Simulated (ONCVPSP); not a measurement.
## Plane-wave convergence, ONCV potential for einsteinium (Es)

| Quantity | Value |
| --- | --- |
| Element | einsteinium (Es) |
| Generator | ONCVPSP 4.0.1 |
| Type | optimised norm-conserving Vanderbilt (ONCV) |
| Functional | LDA (Perdew-Zunger) |
| Relativity | scalar-relativistic |
| Frozen core | [Xe] 4f14 5d10 |
| Valence charge | 21 |
| Reference configuration | 5f11 6s2 6p6 7s2 |
| Partial waves | 6s+7s: rc 2.05 bohr, ncon 3, nbas 8, qcut 5.7 1/bohr, 2 projectors; 6p: rc 1.60 bohr, ncon 4, nbas 7, qcut 4.5 1/bohr, 2 projectors, debl 1.9 Ha; d scattering state at 0.03 Ha: rc 1.65 bohr, ncon 4, nbas 7, qcut 5.6 1/bohr, 2 projectors, debl 2.8 Ha; 5f: rc 1.20 bohr, ncon 4, nbas 9, qcut 13.4 1/bohr, 2 projectors, debl 0.7 Ha |
| Local potential | polynomial inside 1.00 bohr (lpopt 5, dvloc0 0 Ha) |
| Core correction | Teter function fitted to the true core (icmod 2), fcfact 0.25 |

In the d channel the program set the typed energies aside and used 0.050, 2.850 Ha.

Problem. For each optimised wave give the share of its norm inside rc, the residual kinetic energy above qcut (Ha) and the cutoffs (Ha) for errors of 10, 1, 0.1 and 0.01 mHa per electron.

Solution.

```json
{"wave": "6s", "norm inside rc": "0.955", "residual KE": "4.7e-06", "10 mHa": "8.3", "1 mHa": "11.3", "0.1 mHa": "13.5", "0.01 mHa": "15.7"}
{"wave": "7s", "norm inside rc": "0.058", "residual KE": "3.8e-06", "10 mHa": "4.9", "1 mHa": "10.3", "0.1 mHa": "13.2", "0.01 mHa": "15.3"}
{"wave": "6p", "norm inside rc": "0.526", "residual KE": "1.8e-02", "10 mHa": "12.4", "1 mHa": "48.7", "0.1 mHa": "58.4", "0.01 mHa": "79.3"}
{"wave": "p projector 2", "norm inside rc": "0.148", "residual KE": "1.5e-02", "10 mHa": "11.3", "1 mHa": "28.5", "0.1 mHa": "70.0", "0.01 mHa": "84.5"}
{"wave": "d projector 1", "norm inside rc": "0.148", "residual KE": "3.7e-04", "10 mHa": "4.5", "1 mHa": "6.7", "0.1 mHa": "54.2", "0.01 mHa": "67.2"}
{"wave": "d projector 2", "norm inside rc": "0.107", "residual KE": "2.5e-02", "10 mHa": "36.7", "1 mHa": "79.9", "0.1 mHa": "91.4", "0.01 mHa": "125.2"}
{"wave": "5f", "norm inside rc": "0.631", "residual KE": "6.1e-06", "10 mHa": "60.5", "1 mHa": "71.8", "0.1 mHa": "80.2", "0.01 mHa": "88.8"}
{"wave": "f projector 2", "norm inside rc": "0.032", "residual KE": "4.6e-07", "10 mHa": "43.5", "1 mHa": "59.0", "0.1 mHa": "70.9", "0.01 mHa": "80.0"}
```

The occupied waves need 72 Ha and 80 Ha for 1 and 0.1 mHa. Note: ghosts flagged at negative energy: s at -299.6 eV, p at -56.9 eV; GHOST(+) flagged for d at 79.2 eV. A true bound ghost makes a file unfit for plane-wave use.

Run time: the ONCVPSP run behind this took 4.6 s of wall time on one thread (processor not recorded).
